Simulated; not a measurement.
Input (RPA@PBE/cc-pV(Q+d)Z): A basis named .json is the Basis Set Exchange file of that set.

Input:
```yaml
crystal:
  periodic: [false, false, false]
  atoms:
    - {symbol: F, position_ang: [1.72715667, -0.68083241, 0.03696662]}
    - {symbol: S, position_ang: [0.19289089, 0.32406552, 0.04439435]}
    - {symbol: F, position_ang: [-1.42173473, 1.19395524, 0.03332705]}
    - {symbol: F, position_ang: [-0.64833907, -1.08923931, -0.14921696]}
basis:
  gaussian:
    orbitals: cc-pV_Q+d_Z.json
hamiltonian:
  xc: pbe
total_charge: -1
magnetization: {spin_polarized: false}
correlation: {method: rpa, electrons: outside_noble_gas}
```

End of the output:

```
WARN dft: RAYON_NUM_THREADS=1 ignored (pool sized by the plan → 1); use --threads N
Functional definition: PBE
integrals: 0.46 GiB planned
1428 factors; integrals over basis functions are off by at most 1.1e-3 eV
mean field: 1.22 GiB planned
mean field evaluation 1: about -18978.0749 eV, gradient 2.7e1 eV
mean field evaluation 2: about -18978.0747 eV, gradient 2.7e1 eV
mean field evaluation 4: about -18979.1035 eV, gradient 1.4e1 eV
mean field evaluation 8: about -18979.3606 eV, gradient 4.0e-1 eV
mean field evaluation 16: about -18979.3608 eV, gradient 2.8e-6 eV
mean field -18979.36084226 eV, -697.4786462801 hartree, gradient 4.4e-6 eV, S^2 0.000000; 0 other end points of the search recorded, 0 dependent functions left out
8 core orbitals not correlated
reference -18936.67398981 eV, -695.9099333869 hartree; 14, 14 occupied and 207, 207 virtual orbitals, 1428 factors
Total energy: -18980.93337764 eV, -697.5364358895 hartree
```
